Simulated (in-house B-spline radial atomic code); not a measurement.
Inner levels of astatine as electrons are removed. A shift is the extra binding of the orbital against the neutral atom ([Xe] 4f14 5d10 6s2 6p5). Computed with a radial B-spline atomic code at the basis-set limit: non-relativistic Hartree-Fock, average of the configuration, point nuclei.

This level leaves out relativity, spin-orbit splitting included, which matters for heavy ions.

```json
{"ion": "At", "configuration": "[Xe] 4f14 5d10 6s2 6p5", "shift of 3p (eV)": "0", "shift of 4p (eV)": "0", "shift of 3s (eV)": "0", "radius of 3p (bohr)": "0.17802", "radius of 4p (bohr)": "0.40651", "radius of 3s (bohr)": "0.18706", "Σ<r²> (bohr²)": "81.577", "change of density at nucleus (bohr⁻³)": "-"}
{"ion": "At+", "configuration": "[Xe] 4f14 5d10 6s2 6p4", "shift of 3p (eV)": "?", "shift of 4p (eV)": "?", "shift of 3s (eV)": "?", "radius of 3p (bohr)": "?", "radius of 4p (bohr)": "?", "radius of 3s (bohr)": "?", "Σ<r²> (bohr²)": "?", "change of density at nucleus (bohr⁻³)": "?"}
{"ion": "At2+", "configuration": "[Xe] 4f14 5d10 6s2 6p3", "shift of 3p (eV)": "18.762", "shift of 4p (eV)": "18.72", "shift of 3s (eV)": "18.776", "radius of 3p (bohr)": "0.17802", "radius of 4p (bohr)": "0.40651", "radius of 3s (bohr)": "0.18706", "Σ<r²> (bohr²)": "58.548", "change of density at nucleus (bohr⁻³)": "10.985"}
{"ion": "At3+", "configuration": "[Xe] 4f14 5d10 6s2 6p2", "shift of 3p (eV)": "?", "shift of 4p (eV)": "?", "shift of 3s (eV)": "?", "radius of 3p (bohr)": "?", "radius of 4p (bohr)": "?", "radius of 3s (bohr)": "?", "Σ<r²> (bohr²)": "?", "change of density at nucleus (bohr⁻³)": "?"}
{"ion": "At4+", "configuration": "[Xe] 4f14 5d10 6s2 6p1", "shift of 3p (eV)": "41.3", "shift of 4p (eV)": "41.156", "shift of 3s (eV)": "41.332", "radius of 3p (bohr)": "0.17802", "radius of 4p (bohr)": "0.40651", "radius of 3s (bohr)": "0.18706", "Σ<r²> (bohr²)": "42.942", "change of density at nucleus (bohr⁻³)": "24.554"}
{"ion": "At5+", "configuration": "[Xe] 4f14 5d10 6s2", "shift of 3p (eV)": "53.748", "shift of 4p (eV)": "53.526", "shift of 3s (eV)": "53.79", "radius of 3p (bohr)": "0.17802", "radius of 4p (bohr)": "0.4065", "radius of 3s (bohr)": "0.18706", "Σ<r²> (bohr²)": "36.638", "change of density at nucleus (bohr⁻³)": "32.16"}
{"ion": "At6+", "configuration": "[Xe] 4f14 5d10 6s1", "shift of 3p (eV)": "67.836", "shift of 4p (eV)": "67.527", "shift of 3s (eV)": "67.833", "radius of 3p (bohr)": "0.17802", "radius of 4p (bohr)": "0.40648", "radius of 3s (bohr)": "0.18706", "Σ<r²> (bohr²)": "31.792", "change of density at nucleus (bohr⁻³)": "-13.968"}
{"ion": "At7+", "configuration": "[Xe] 4f14 5d10", "shift of 3p (eV)": "82.576", "shift of 4p (eV)": "82.161", "shift of 3s (eV)": "82.52", "radius of 3p (bohr)": "0.17802", "radius of 4p (bohr)": "0.40645", "radius of 3s (bohr)": "0.18707", "Σ<r²> (bohr²)": "27.39", "change of density at nucleus (bohr⁻³)": "-67.304"}
```

Fill in the row of At+.

shift of 3p (eV): 8.8398; shift of 4p (eV): 8.8255; shift of 3s (eV): 8.846; radius of 3p (bohr): 0.17802; radius of 4p (bohr): 0.40651; radius of 3s (bohr): 0.18706; Σ<r²> (bohr²): 68.686; change of density at nucleus (bohr⁻³): 5.112.

Fill in the row of At3+.

shift of 3p (eV): 29.615; shift of 4p (eV): 29.53; shift of 3s (eV): 29.637; radius of 3p (bohr): 0.17802; radius of 4p (bohr): 0.40651; radius of 3s (bohr): 0.18706; Σ<r²> (bohr²): 50.142; change of density at nucleus (bohr⁻³): 17.481.

Timing: 8 timed runs behind this took 0.09 to 0.15 s of wall time each (median 0.11 s), on one thread (processor not recorded).
